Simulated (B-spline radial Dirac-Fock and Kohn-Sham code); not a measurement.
ΔSCF core binding energies without Breit or QED terms, calculated with a radial B-spline solver.

A sound run for the At³⁺ ion in the configuration 1s2 2s2 2p6 3s2 3p6 3d10 4s2 4p6 4d10 4f14 5s2 5p6 5d10 6s2 6p2: The ground state converged in 10 iterations, with total energy -22907.71400 Ha, virial ratio 1.84857 and highest orbital energy -35.56 eV. ΔSCF binding energies: K (1s) 96318.2 eV, L3 (2p3/2) 14291.3 eV, M5 (3d5/2) 2826.0 eV.

A second run, with one unsound setting: The ground state had not converged after 57 iterations, with total energy -22907.67735 Ha, virial ratio 1.84934 and highest orbital energy -35.17 eV. ΔSCF binding energies: K (1s) 96336.2 eV, L3 (2p3/2) 14307.3 eV, M5 (3d5/2) 2838.4 eV (not all states converged, so these are not final).

```
iter   energy (Ha)        error
   1   -22905.95126879  2.45e+00
   2   -22907.63892351  1.03e-01
   3   -22907.63990354  1.03e-01
   4   -22907.64087049  1.02e-01
   5   -22907.64182454  1.02e-01
   6   -22907.64276585  1.01e-01
   7   -22907.64369462  1.00e-01
   8   -22907.64461100  9.97e-02
   9   -22907.64551518  9.91e-02
  17   -22907.65232849  9.43e-02
  25   -22907.65845050  8.97e-02
  33   -22907.66395292  8.54e-02
  41   -22907.66889984  8.12e-02
  49   -22907.67334856  7.73e-02
  57   -22907.67735030  7.36e-02
```

Question: Which fault fits the second run best?
A. nuclear radius in wrong units
B. damping too heavy
C. speed of light below Z
D. too few quadrature points

Answer: B. The input had damp = 0.995; ndamp = 100: damp is so close to 1 that the orbitals hardly move in each step.
